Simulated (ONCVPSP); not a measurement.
**Transferability test, ONCV potential for protactinium**

ONCVPSP 4.0.1 input, shortened (lines: element, Z, core and valence counts, functional; n l f; lmax; l rc ep ncon nbas qcut; lloc lpopt rc5 dvloc0; l nproj debl; icmod fcfact rcfact), PBEsol, scalar-relativistic:

```
  Pa 91.00   13    6  -116133      upf
    1    0    2.00
    2    0    2.00
    2    1    6.00
    3    0    2.00
    3    1    6.00
    3    2   10.00
    4    0    2.00
    4    1    6.00
    4    2   10.00
    4    3   14.00
    5    0    2.00
    5    1    6.00
    5    2   10.00
    5    3    2.00
    6    0    2.00
    6    1    6.00
    6    2    1.00
    7    0    1.50
    7    1    0.50
    3
    0    2.70    0.00    4    8    4.50
    1    2.50    0.00    3    8    5.70
    2    4.00    0.00    4    9    4.20
    3    1.55    0.00    3    8   10.10
    3    5    1.55    0.00
    0    2    3.20
    1    3    0.50
    2    3    2.20
    3    0    3.80
    4    0.60    0.00
```

Energies are relative to the spin-unpolarised reference configuration 5f2 6s2 6p6 6d1 7s1.5 7p0.5; without spin polarisation the order of configurations can differ from experiment.

```json
{"valence configuration": "5f2 6s2 6p6 6d1 7s2 7p0", "charge": "0", "ΔE all-electron (eV)": "-1.546", "error AE − PS (meV)": "+0.5"}
{"valence configuration": "5f2 6s2 6p6 6d1 7s1 7p0", "charge": "+1", "ΔE all-electron (eV)": "5.082", "error AE − PS (meV)": "-3.1"}
{"valence configuration": "5f2 6s2 6p6 6d1 7s0 7p0", "charge": "+2", "ΔE all-electron (eV)": "16.895", "error AE − PS (meV)": "-12"}
{"valence configuration": "5f2 6s2 6p6 6d1.5 7s1.5 7p0", "charge": "0", "ΔE all-electron (eV)": "-0.625", "error AE − PS (meV)": "-1.7"}
```

Levels in the configuration 5f2 6s2 6p6 6d1 7s1 7p0:

```tsv
level	all-electron (eV)	pseudo (eV)
5f	-8.300	-8.309
6s	-51.713	-51.725
6p	-28.391	-28.391
6d	-7.845	-7.842
7s	-9.159	-9.160
```

Note: ghosts flagged at negative energy: s at -134.3 eV; GHOST(+) flagged for p at 40.2 eV, d at 128.6 eV. A true bound ghost makes a file unfit for plane-wave use.

The ONCVPSP run behind this took 12 s on one thread (processor not recorded).
